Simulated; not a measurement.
The seaborgium ion Sg2+, 104 electrons, occupied as [Rn] 5f14 6d3 7s1. Method: Dirac Kohn-Sham, PBE, spin-unpolarised, spherical densities, point nucleus; open shells fill j = l - 1/2 first; computed with a radial shooting solver on a logarithmic mesh with Libxc functionals. Some entries of the table are withheld. Estimate them.

orbital,occ.,eigenvalue (hartree),<r^2> (bohr^2)
1s1/2,2,-6098.838,0.0001687
2s1/2,2,-1207.322,0.002426
2p1/2,2,-1167.839,0.001610
2p3/2,4,-873.9745,0.002764
3s1/2,2,-318.4480,0.01591
3p1/2,2,-300.8194,0.01408
3p3/2,4,-230.6327,0.02008
3d3/2,4,-204.9761,0.01479
3d5/2,6,-192.2348,0.01634
4s1/2,2,-88.28239,0.07199
4p1/2,2,-80.08830,0.07066
4p3/2,4,-60.54340,0.09545
4d3/2,4,-48.28096,(1)
4d5/2,6,-44.96394,(2)
4f5/2,6,-28.82055,0.08679
4f7/2,8,-27.86882,0.09004
5s1/2,2,-21.87985,0.2859
5p1/2,2,-18.40110,0.3016
5p3/2,4,-13.07530,0.4068
5d3/2,4,-8.15199,(3)
5d5/2,6,-7.38157,(4)
6s1/2,2,-3.96306,1.303
6p1/2,2,-2.84643,1.565
6p3/2,4,-1.91840,2.318
5f5/2,6,-1.78397,0.8619
5f7/2,8,-1.64810,0.9128
7s1/2,1,-0.79185,7.989
6d3/2,3,-0.76163,4.649
6d5/2,0,-0.69911,5.252

Answer. 
(1) 4d3/2 <r^2> (bohr^2): 0.09165
(2) 4d5/2 <r^2> (bohr^2): 0.09891
(3) 5d3/2 <r^2> (bohr^2): 0.4752
(4) 5d5/2 <r^2> (bohr^2): 0.5157

Cost: the calculation behind this took 0.25 s on one thread (processor not recorded).
